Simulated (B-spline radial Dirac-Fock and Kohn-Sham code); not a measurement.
## Subshell cross sections of V⁺, photon energy 100 eV

System: the V⁺ ion, configuration 1s2 2s2 2p6 3s2 3p6 3d2 4s2 (an excited configuration).

Method: the independent-particle Dirac-Slater model, thresholds from Dirac-Fock. Computed with a radial B-spline solver. The asymmetry parameter β is from the dipole term alone. Kinetic energies are from the vacuum level. Open shells are spread statistically over j, without multiplet splitting.

| subshell | electrons | binding (eV) | kinetic (eV) | σ (kb) | β |
| --- | --- | --- | --- | --- | --- |
| 3s | 2 | 98.68 | 1.32 | 450 | 2.00 |
| 3p1/2 | 2 | 66.12 | 33.88 | 389 | 0.43 |
| 3p3/2 | 4 | 65.27 | 34.73 | 825 | 0.46 |
| 3d3/2 | 0.8 | 23.70 | 76.30 | 544 | 0.98 |
| 3d5/2 | 1.2 | 23.63 | 76.37 | 813 | 0.99 |
| 4s | 2 | 14.43 | 85.57 | 77.2 | 2.00 |

Branching ratios of the spin-orbit partners (statistical value in brackets): 3p 2.12 (2.00), 3d 1.49 (1.50).

At such low photon energies correlation between channels can change these cross sections by tens of per cent.
